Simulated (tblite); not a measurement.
Parent: `[CH2:1]=[C:2]([SiH3:3])[CH:4]=[O:5]` with C1–C2–C4–O5 180°, C3H6OSi.

Structures optimised with GFN2-xTB, isolated species. One conformer each, not checked by frequencies here.

```json
{"coordinate of the parent": "C1=C2", "value": "1.332 Å"}
{"coordinate of the parent": "C2–Si3", "value": "1.897 Å"}
{"coordinate of the parent": "C2–C4", "value": "1.459 Å"}
{"coordinate of the parent": "C4=O5", "value": "1.207 Å"}
{"coordinate of the parent": "C1–C2–Si3", "value": "127.0°"}
{"coordinate of the parent": "C1–C2–C4", "value": "120.5°"}
{"coordinate of the parent": "Si3–C2–C4", "value": "112.5°"}
{"coordinate of the parent": "C2–C4–O5", "value": "122.6°"}
```

Q: How does the shared frame change in `[CH:1]#[C:2][SiH2:3][C:4](=[CH2:5])[CH:6]=[O:7]` with C2–Si3–C4–C5 0°, Si3–C4–C6–O7 0°, C5H6OSi? Atoms pair as C1 = C5, C2 = C4, Si3 = Si3, C4 = C6, O5 = O7 (parent first).

A: 
```json
{"parent": "C1=C2", "relative": "C5=C4", "value in the relative": "1.332 Å", "change": "0.000"}
{"parent": "C2–Si3", "relative": "C4–Si3", "value in the relative": "1.901 Å", "change": "+0.004"}
{"parent": "C2–C4", "relative": "C4–C6", "value in the relative": "1.458 Å", "change": "-0.001"}
{"parent": "C4=O5", "relative": "C6=O7", "value in the relative": "1.207 Å", "change": "0.000"}
{"parent": "C1–C2–Si3", "relative": "C5–C4–Si3", "value in the relative": "126.9°", "change": "-0.1"}
{"parent": "C1–C2–C4", "relative": "C5–C4–C6", "value in the relative": "120.7°", "change": "+0.2"}
{"parent": "Si3–C2–C4", "relative": "Si3–C4–C6", "value in the relative": "112.4°", "change": "-0.1"}
{"parent": "C2–C4–O5", "relative": "C4–C6–O7", "value in the relative": "122.8°", "change": "+0.2"}
```

Of the parent's bonds, C2–Si3 changes most (+0.004 Å). Bonds of the relative outside the shared frame: C1≡C2 1.202, C2–Si3 1.853 Å. Point group Cs → Cs.

Q: How does the shared frame change in `[CH2:1]=[C:2]([CH:3]=[O:4])[SiH2:5][SH:6]` with C1–C2–C3–O4 180°, C1–C2–Si5–S6 0°, C2–Si5–S6–H 180°, C3H6OSSi? Atoms pair as C1 = C1, C2 = C2, Si3 = Si5, C4 = C3, O5 = O4 (parent first).

A: 
| parent | relative | value in the relative | change |
| --- | --- | --- | --- |
| C1=C2 | C1=C2 | 1.332 Å | 0.000 |
| C2–Si3 | C2–Si5 | 1.888 Å | -0.009 |
| C2–C4 | C2–C3 | 1.457 Å | -0.002 |
| C4=O5 | C3=O4 | 1.207 Å | 0.000 |
| C1–C2–Si3 | C1–C2–Si5 | 127.9° | +0.9 |
| C1–C2–C4 | C1–C2–C3 | 122.0° | +1.5 |
| Si3–C2–C4 | Si5–C2–C3 | 110.1° | -2.4 |
| C2–C4–O5 | C2–C3–O4 | 121.8° | -0.8 |

Of the parent's bonds, C2–Si3 changes most (-0.009 Å). Bonds of the relative outside the shared frame: Si5–S6 2.158 Å. Point group Cs → Cs.

These are computed values.

Cost: 3 timed runs behind this (GFN2-xTB geometry optimisation; inputs of 11 to 13 atoms) took 0.16 to 1.3 s of wall time each, on one thread of various Arm Neoverse and Intel Xeon processors. The hosts were shared, so the times are rough.
